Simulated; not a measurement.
## Nudged elastic band run: B10N9

The input (input.yaml):

```yaml
crystal:
  lattice:
    - [7.53, 0.0, 0.0]
    - [-3.765, 6.521171, 0.0]
    - [0.0, 0.0, 13.0]
  atoms:
    - { symbol: B, position: [0.00562611, 0.00309318, 0.07366392] }
    - { symbol: "N", position: [0.22747715, 0.11564714, 0.06843822] }
    - { symbol: B, position: [0.00485447, 0.33824272, 0.07405552] }
    - { symbol: "N", position: [0.22762205, 0.44925739, 0.07558425] }
    - { symbol: B, position: [0.00467916, 0.67148768, 0.07139797] }
    - { symbol: "N", position: [0.22711693, 0.78250066, 0.06750477] }
    - { symbol: B, position: [0.33824611, 0.0049231, 0.0679251] }
    - { symbol: "N", position: [0.5606361, 0.11600602, 0.06752104] }
    - { symbol: B, position: [0.34003277, 0.33748687, 0.07359443] }
    - { symbol: "N", position: [0.55999145, 0.446188, 0.07654691] }
    - { symbol: B, position: [0.33242782, 0.66940796, 0.0752265] }
    - { symbol: "N", position: [0.55789861, 0.78518911, 0.0899136] }
    - { symbol: B, position: [0.67371929, 0.01071285, 0.07545094] }
    - { symbol: "N", position: [0.89387261, 0.11549674, 0.07564072] }
    - { symbol: B, position: [0.67161513, 0.33842276, 0.07133769] }
    - { symbol: "N", position: [0.8943719, 0.44874721, 0.0729266] }
    - { symbol: B, position: [0.67662333, 0.66640361, 0.10112783], spin: 0.06 }
    - { symbol: "N", position: [0.89691739, 0.78311963, 0.07667953] }
    - { symbol: B, position: [0.59288081, 0.74861327, 0.21008025], spin: 0.19 }
magnetization:
  spin_polarized: true
basis:
  ecutwfc: 420.0
kpoints:
  mp_grid: { grid: [2, 2, 1] }
hamiltonian:
  xc: pbe
scf:
  occupations: { method: gaussian, width: 0.02 }
  lower_state_search: "off"
neb:
  images: 5
  f_tol: 0.03
  initial_path: linear
  max_iterations: 44
  spring: 2.0
  final_atoms:
    - { symbol: B, position: [0.00705262, 0.01071285, 0.07545094] }
    - { symbol: "N", position: [0.22720594, 0.11549674, 0.07564072] }
    - { symbol: B, position: [0.00494846, 0.33842276, 0.07133769] }
    - { symbol: "N", position: [0.22770523, 0.44874721, 0.0729266] }
    - { symbol: B, position: [0.00995666, 0.66640361, 0.10112783] }
    - { symbol: "N", position: [0.23025072, 0.78311963, 0.07667953] }
    - { symbol: B, position: [0.33895944, 0.00309318, 0.07366392] }
    - { symbol: "N", position: [0.56081048, 0.11564714, 0.06843822] }
    - { symbol: B, position: [0.3381878, 0.33824272, 0.07405552] }
    - { symbol: "N", position: [0.56095538, 0.44925739, 0.07558425] }
    - { symbol: B, position: [0.33801249, 0.67148768, 0.07139797] }
    - { symbol: "N", position: [0.56045026, 0.78250066, 0.06750477] }
    - { symbol: B, position: [0.67157944, 0.0049231, 0.0679251] }
    - { symbol: "N", position: [0.89396943, 0.11600602, 0.06752104] }
    - { symbol: B, position: [0.6733661, 0.33748687, 0.07359443] }
    - { symbol: "N", position: [0.89332478, 0.446188, 0.07654691] }
    - { symbol: B, position: [0.66576115, 0.66940796, 0.0752265] }
    - { symbol: "N", position: [0.89123194, 0.78518911, 0.0899136] }
    - { symbol: B, position: [0.92621414, 0.74861327, 0.21008025] }
  order_check: true
```

Command:

```bash
$ dft run input.yaml --threads 2 --pin off --max-ram 5120MiB --backend cpu --events-out ev --progress --plain --runs-dir out
```

Output, in part (warnings, iteration lines):

```
NEB end point (image 0): max|allowed force component| = 2.557e-2 eV/Å (the criterion of neb.relax_end_points is 1.000e-2)
NEB end point (image 6): max|allowed force component| = 2.558e-2 eV/Å (the criterion of neb.relax_end_points is 1.000e-2)
NEB iter   1: max|band force component| = 2.797e0 eV/Å  barrier→ = 0.6922 eV  barrier← = 0.6922 eV  Δτ_max = 0.1657 Å  (117 SCF iters)
NEB iter   2: max|band force component| = 1.462e0 eV/Å  barrier→ = 0.3990 eV  barrier← = 0.3990 eV  Δτ_max = 0.0812 Å  (65 SCF iters)
NEB iter   3: max|band force component| = 5.724e-1 eV/Å  barrier→ = 0.2850 eV  barrier← = 0.2850 eV  Δτ_max = 0.0351 Å  (61 SCF iters)
NEB iter   4: max|band force component| = 2.809e-1 eV/Å  barrier→ = 0.2641 eV  barrier← = 0.2641 eV  CI = image 2  Δτ_max = 0.0637 Å  (58 SCF iters)
NEB iter   5: max|band force component| = 1.648e-1 eV/Å  barrier→ = 0.2568 eV  barrier← = 0.2568 eV  CI = image 2  Δτ_max = 0.0184 Å  (61 SCF iters)
NEB iter   6: max|band force component| = 1.236e-1 eV/Å  barrier→ = 0.2562 eV  barrier← = 0.2562 eV  CI = image 2  Δτ_max = 0.0148 Å  (50 SCF iters)
NEB iter   7: max|band force component| = 5.381e-2 eV/Å  barrier→ = 0.2561 eV  barrier← = 0.2561 eV  CI = image 2  Δτ_max = 0.0056 Å  (49 SCF iters)
NEB iter   8: max|band force component| = 3.170e-2 eV/Å  barrier→ = 0.2561 eV  barrier← = 0.2561 eV  CI = image 2  Δτ_max = 0.0033 Å  (45 SCF iters)
NEB iter   9: max|band force component| = 8.879e-3 eV/Å  barrier→ = 0.2561 eV  barrier← = 0.2561 eV  CI = image 2  CI's point: of a kind that is not told: the force calls were inconclusive, a negative curvature could not be distinguished from the path's own, the only one lies far off the path, or fixed occupations may fill a level only in part  Δτ_max = 0.0000 Å  (399 SCF iters)
```

The forces met the threshold. The profile has 2 maxima (images 2, 5) with wells between them (image 4): this band takes more than one step, which may be the mechanism or a detour left from its start path. By the program's own check the climbing image is of a kind that is not told: the force calls were inconclusive, a negative curvature could not be distinguished from the path's own, the only one lies far off the path, or fixed occupations may fill a level only in part (lowest curvatures found: -1.03 and 1.44 eV/Å²). Limits of this set-up: coarse k mesh, slab without dipole correction, a typed lattice constant that wasn't relaxed here.

Final band (atoms are numbered from 1 in the order of the input):

| image | path coordinate (Å) | energy (eV) | N12–B19 (Å) | B17–B19 (Å) | B5–B19 (Å) |
| --- | --- | --- | --- | --- | --- |
| 0 | 0.00 | 0.000 | 1.63 | 1.78 | 3.87 |
| 1 | 0.48 | 0.140 | 1.91 | 1.84 | 3.58 |
| 2 | 0.96 | 0.256 | 2.28 | 1.89 | 3.24 |
| 3 | 1.48 | 0.126 | 2.59 | 1.84 | 2.80 |
| 4 | 2.00 | 0.003 | 2.80 | 1.79 | 2.42 |
| 5 | 2.51 | 0.135 | 3.07 | 2.06 | 2.00 |
| 6 | 3.03 | 0.000 | 3.43 | 2.47 | 1.78 |

Run time: 14 min on 2 threads of Intel(R) Xeon(R) Platinum 8375C CPU @ 2.90GHz (Ice Lake), with other jobs on the host, peak memory 2.3 GiB.
